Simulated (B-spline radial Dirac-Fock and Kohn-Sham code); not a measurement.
**How the binding energies of Pa³²⁺ add up**

System: Pa³²⁺ in the configuration [Kr] 4d10 4f13; nuclear rms radius 5.6995 fm (A = 231).

Model: multi-electron Dirac-Fock with separately optimised hole states, Breit and Lamb-shift corrections added in first order. Program: a radial atomic solver. Electron correlation is not included. Energies are counted from the vacuum level.

All terms are in eV, carry their sign (relaxation lowers the binding energy) and add up to the binding energy; ⟨r⟩ is the mean radius of the orbital in the initial state.

```csv
subshell,−ε (Koopmans),relaxation,Gaunt,retardation,QED,binding energy,⟨r⟩ (bohr)
K,114412.8,-85.42,-510.19,49.00,-246.34,113619.9,0.014
L1,22261.7,-45.06,-62.00,4.79,-40.54,22118.9,0.057
L2,21470.2,-50.56,-104.68,10.14,-3.02,21322.1,0.047
L3,17837.0,-44.93,-66.92,15.80,-5.28,17735.6,0.057
M1,6388.7,-19.89,-12.71,1.01,-9.63,6347.5,0.149
M2,6030.8,-21.31,-21.23,1.74,-1.05,5988.9,0.140
M3,5184.1,-18.44,-13.27,3.28,-1.46,5154.2,0.158
M4,4620.0,-21.72,-9.89,1.02,0.60,4590.0,0.137
M5,4448.2,-20.75,-7.11,1.11,0.17,4421.6,0.142
N1,2330.4,-4.35,-3.43,0.31,-2.65,2320.3,0.322
N2,2168.3,-4.51,-5.52,0.48,-0.27,2158.5,0.320
N3,1939.2,-3.47,-3.32,0.88,-0.40,1932.9,0.352
N4,1679.3,-3.77,-2.15,0.23,0.14,1673.7,0.347
N5,1635.8,-3.44,-1.47,0.26,0.03,1631.2,0.357
"N6,7",1292.0,-4.05,-0.35,0.03,0.10,1287.7,0.344
```

For the deepest level, K (1s), the Breit terms make up -0.406 % of the binding energy, QED -0.217 % and orbital relaxation -0.075 %.

Spin-orbit splittings: 2p 3586.5 eV, 3p 834.7 eV, 3d 168.4 eV, 4p 225.6 eV, 4d 42.52 eV.

Going to the tabulated ground configuration of the next ion removes an electron from N6,7 (4f), computed at 1287.7 eV. NIST lists 1220 ± 60 eV as the ionisation energy of this species (theoretical), -67.71 eV from the computed value. Where a p, d or f shell is open in either ion the computed value averages over both j values and all terms, while the table refers to the lowest levels; that difference holds spin-orbit splitting (largest in heavy or highly charged ions), term energies where several electrons share open shells, and correlation, and it can reach 10 % or more.
